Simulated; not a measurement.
Reactions of CH4OSe, SMILES `OC[SeH]`.

Calculated with an electronic-structure code (gas phase, PBE0-D4/def2-TZVP geometries, no zero-point term in ΔE). CCSD(T)/CBS adds triple-zeta CCSD(T) − MP2 to the extrapolated MP2 energy (def2 sets, frozen cores). This one scheme is used for every species. For Se outer-core shells are correlated without core-valence functions, which leaves a few kJ/mol of doubt a bond. Scalar relativity is left out up to krypton. Each species was taken in one conformer, which may not be the lowest.

```json
{"reaction": "`OC[SeH]` + `C[SiH2]NCF` → `OC[Se]CF` + `C[SiH2]N`", "MP2/CBS(def2) (eV)": "-0.08", "HF/CBS(def2) (eV)": "0.08"}
{"reaction": "`OC[SeH]` + H₂Se → `[SeH][SeH]` + CH₃OH", "MP2/CBS(def2) (eV)": "-0.36", "HF/CBS(def2) (eV)": "-0.49"}
{"reaction": "`OC[SeH]` + `S[SiH2]S` → `OCS[SiH2]S` + H₂Se", "MP2/CBS(def2) (eV)": "-0.07", "HF/CBS(def2) (eV)": "0.06"}
{"reaction": "`OC[SeH]` + `NCF` → `NC(F)[SeH]` + CH₃OH", "MP2/CBS(def2) (eV)": "0.23", "HF/CBS(def2) (eV)": "0.27"}
{"reaction": "`OC[SeH]` + `C[SiH2]N` → `C[SiH](N)[SeH]` + CH₃OH", "MP2/CBS(def2) (eV)": "-1.21", "HF/CBS(def2) (eV)": "-1.16"}
{"reaction": "`OC[SeH]` + `CO[SiH2]C` → `CO[SiH](C)[SeH]` + CH₃OH", "MP2/CBS(def2) (eV)": "-1.26", "HF/CBS(def2) (eV)": "-1.17"}
```

(1) Give the CCSD(T)/CBS values in the same order. (An estimate is asked.)

Largest T1 diagnostic: 0.012, for `OCS[SiH2]S`.

Results:

(1) Computed: -0.03, -0.36, -0.07, 0.23, -1.17, -1.21 eV.

Wall-clock times of runs on species here (3 to 13 atoms): PBE0-D4/def2-TZVP relaxation (14 runs), 3.7 to 48 s each on 2 to 4 threads, plus one NVIDIA H100 GPU for one of the runs; PBE0-D4/def2-TZVP vibrational analysis (9 runs), 4.5 s to 1.8 min each on 2 to 4 threads. They ran on various AMD EPYC, Arm Neoverse and Intel Xeon processors (where recorded). Some hosts and some GPUs were shared with other jobs. The program was a development build.
